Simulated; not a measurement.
Input (PBE0/def2-TZVPD):

Input:
```yaml
crystal:
  periodic: [false, false, false]
  atoms:
    - {symbol: C, position_ang: [-0.00000000, -0.00000000, -1.36999048]}
    - {symbol: C, position_ang: [-0.00000000, -0.00000000, -0.00255813]}
    - {symbol: N, position_ang: [0.00000000, 0.00000000, 1.17647024]}
basis:
  gaussian:
    orbitals: def2-TZVPD
hamiltonian:
  xc: {name: PBE0}
total_charge: 1
```

End of the output:

```
integrals: 0.02 GiB planned
527 factors; their error is unknown
mean field: 0.26 GiB planned
mean field evaluation 1: about -3536.3247 eV, gradient 5.6e1 eV
mean field evaluation 2: about -3466.3600 eV, gradient 1.6e2 eV
mean field evaluation 4: about -3543.4029 eV, gradient 1.1e1 eV
mean field evaluation 8: about -3543.6230 eV, gradient 1.5e-1 eV
mean field evaluation 16: about -3543.6285 eV, gradient 3.3e-5 eV
mean field -3543.62845037 eV, -130.2259435936 hartree, gradient 3.3e-5 eV, S^2 0.000000; 0 other end points of the search recorded, 0 dependent functions left out
reference -3543.62846928 eV, -130.2259442884 hartree; 9, 9 occupied and 102, 102 virtual orbitals, 527 factors
Total energy: -3543.62846928 eV, -130.2259442884 hartree
```

This state (charge 1, singlet) is run at the relaxed geometry of the species with charge 0 and multiplicity 2.
